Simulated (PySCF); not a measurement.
Calculated properties of `FC(F)[C@@H]1CO[C@H](F)C1`

Species: C₅H₇F₃O.
Z-matrix (Å and degrees, PBE0-D3(BJ)/def2-SVP geometry), rows numbered from 1:
```
F 
C   1  1.3551
F   2  1.3527  1  107.53
C   2  1.5144  1  109.34  3  -118.97
C   4  1.5328  2  112.10  1   -63.60
O   5  1.4233  4  106.65  2  -102.04
C   6  1.3696  5  110.83  4     3.84
F   7  1.3864  6  110.11  5    92.63
C   7  1.5157  6  106.17  5   -25.15
H   2  1.1022  1  108.49  3   117.12
H   4  1.1002  2  106.10  1    58.92
H   5  1.1013  4  111.71  2   139.78
H   5  1.1015  4  112.27  2    18.49
H   7  1.1006  6  109.10  5  -150.86
H   9  1.0999  4  110.33  2  -155.54
H   9  1.0977  4  113.90  2   -33.19
```

Some functional groups and rings: ether and C–F bond.

From PBE0-D3(BJ)/def2-SVP geometry optimisation, gas phase (PySCF):

```
Point group                  : C1
Rotational constants A, B, C : 2.647, 1.236, 1.077 GHz
```

**B3LYP/def2-SVPD ground state, ΔSCF and vertical TDDFT (core frozen in the response) (PySCF)**

```
Dipole moment                                                     : 2.58 D
HOMO energy                                                       : -8.40 eV
LUMO energy                                                       : 0.15 eV
HOMO–LUMO gap                                                     : 8.55 eV
Lowest singlet excitation                                         : 7.59 eV (163 nm, f = 0.004)
Strongest line among the 10 lowest singlet transitions            : S10 at 9.30 eV (133 nm, f = 0.027)
Lowest triplet excitation (Tamm–Dancoff)                          : 7.47 eV
Static isotropic polarisability                                   : 63.3 au
Vertical ionisation energy                                        : 10.73 eV
Electronic spatial extent ⟨r²⟩ about the centre of nuclear charge : 1110 bohr²
```

PBE0/pcSseg-1 ground state and GIAO shieldings, non-relativistic (PySCF):

```
Lowest Hirshfeld atomic charge                              : -0.15 e on O6
Highest Hirshfeld atomic charge                             : +0.14 e on C2
13C chemical shifts (computed TMS as zero) by class         : 120.3 (C2), 113.7 (C7), 70.2 (C5), 43.2 (C4), 36.2 (C9) ppm
1H chemical shifts (computed TMS as zero) by class          : 5.86 (H10), 5.70 (H14), 4.18 (H13), 4.01 (H12), 2.18 (H11), 2.16 (H16), 1.70 (H15) ppm
Isotropic shieldings of nuclei other than C and H, by class : 228 (O6), 303 (F8), 314 (F1), 316 (F3) ppm
Mayer bond orders between heavy atoms                       : F1–C2 0.94, C2–F3 0.94, C2–C4 0.96, C4–C5 0.98, C5–O6 0.89, O6–C7 1.03, C7–F8 0.88, C7–C9 1.00, C9–C4 1.00
```

B3LYP/pcJ-1 indirect spin-spin coupling, non-relativistic, gas phase; spin–dipole term left out for some pairs (PySCF):

```
Largest of the computed one-bond spin–spin couplings (means over like bonds) : 19F–13C -301.1 (F3–C2), 19F–13C -297.9 (F1–C2), 19F–13C -276.5 (F8–C7), 13C–1H +193.3 (C2–H10), 13C–1H +189.2 (C7–H14), 13C–1H +156.3 (C5–H13), 13C–1H +155.9 (C5–H12), 13C–1H +145.4 (C9–H16) Hz
```

Monoisotopic mass from the formula: 140.0449 u.

The vertical singlet–triplet gap S1 − T1 is 0.12 eV (TDDFT singlet less Tamm–Dancoff triplet; S1: HOMO→LUMO, weight 0.98; T1: HOMO→LUMO, weight 0.95). The principal polarisabilities are 58.5, 63.5 and 67.9 au; their mean is the isotropic value. In wavenumbers S1 is 61200 cm⁻¹ (1 eV = 8065.54 cm⁻¹). The largest Löwdin shares of the HOMO are 0.53 on O6, 0.13 on C5, 0.07 on H12 and 0.07 on F8. The polarisability is 9.38 Å³ as a volume (1 au = 0.148185 Å³), or 0.88 au for each of the 72 electrons.

One conformer stands for the species.

Wall times with 16 atoms in the input: PBE0/pcSseg-1 NMR shielding, 34 s; B3LYP/pcJ-1 indirect spin-spin coupling, 97 s; PBE0-D3(BJ)/def2-SVP geometry optimisation, 2.6 min; TDDFT B3LYP/def2-SVPD, 4 min. They ran on one thread of Arm Neoverse V1. This isn't a like-for-like benchmark. The hosts were shared with other jobs, which can slow a run.
